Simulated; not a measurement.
Reactions of `[CH3][Al]([OH])[CH2]F`.

Computed with an electronic-structure code on PBE0-D4/def2-TZVP structures; ΔE is electronic, products minus reactants. CCSD(T)/CBS adds triple-zeta CCSD(T) − MP2 to the extrapolated MP2 energy (def2 sets, frozen cores). This one scheme is used for every species, atoms too. DFT in def2-TZVPP. No spin–orbit coupling; open shells (•) take unrestricted orbitals. Spin–orbit coupling would lower the free atoms: a little for Al, C, F, O. def2 core potentials past Kr. For Ga, Mo, Se outer-core shells are correlated without core-valence functions, so the limit isn't a true one: a few kJ/mol of doubt a bond, and 10 to 20 or more in all where bonds break to atoms. Scalar relativity is left out up to krypton. One conformer a species, not always the lowest. Close contacts that the SMILES don't draw, and that count in the energies: Ga···O 2.10 Å in `[CH3][Al]([OH])[Se][GaH2]`.

```csv
reaction,MP2/CBS(def2) (kJ/mol),r2SCAN-D4 (kJ/mol),CCSD(T)/CBS(def2) (kJ/mol)
`[CH3][Al]([OH])[CH2]F` + H–F → `[CH3][Al]([F])[CH2]F` + H₂O,-51,-53,-53
`[CH3][Al]([OH])[CH2]F` + `C[N]=[Mo](=[O])([OH])[F]` → `C[N]=[Mo](=[O])([F])[O]C` + `[OH][AlH][CH2]F`,95,92,91
`[CH3][Al]([OH])[CH2]F` → `C[O][Al]([CH3])[F]`,-218,-208,-211
`[CH3][Al]([OH])[CH2]F` → `[CH2][Al]([CH3])[OH]`• + F•,465,417,434
`[CH3][Al]([OH])[CH2]F` → `[CH2]` (triplet) + `[OH][AlH][CH2]F`,496,463,481
`[CH3][Al]([OH])[CH2]F` → Al• + 2 C• + F• + 6 H• + O•,4166,4090,4087
`[CH3][Al]([OH])[CH2]F` + `C[Se][GaH2]` → `[CH3][Al]([OH])[Se][GaH2]` + `CCF`,-216,-212,-211
`[CH3][Al]([OH])[CH2]F` + H₂ → `[CH3][AlH][CH2]F` + H₂O,134,134,126
`[CH3][Al]([OH])[CH2]F` → `[CH3][Al]([F])[CH2]O`,-48,-43,-46
`[CH3][Al]([OH])[CH2]F` + `CB(Cl)[SiH2]O` → `[CH3][Al]([OH])[SiH2]O` + `CB(Cl)CF`,-37,-43,-39
```

Largest T1 diagnostic: 0.022, for `C[N]=[Mo](=[O])([OH])[F]`.

Wall times of runs on species here (2 to 13 atoms): PBE0-D4/def2-TZVPP single point (19 runs), 0.05 to 11 s each on 2 to 8 threads, plus one NVIDIA H100 GPU for 2 of the runs; PBE0-D4/def2-TZVP vibrational analysis (14 runs), 0.15 s to 3.2 min each on 2 to 8 threads, plus one NVIDIA H100 GPU for 2 of the runs. They ran on various AMD EPYC, Arm Neoverse and Intel Xeon processors (where recorded). Some hosts and some GPUs were shared, and the program was a development build.
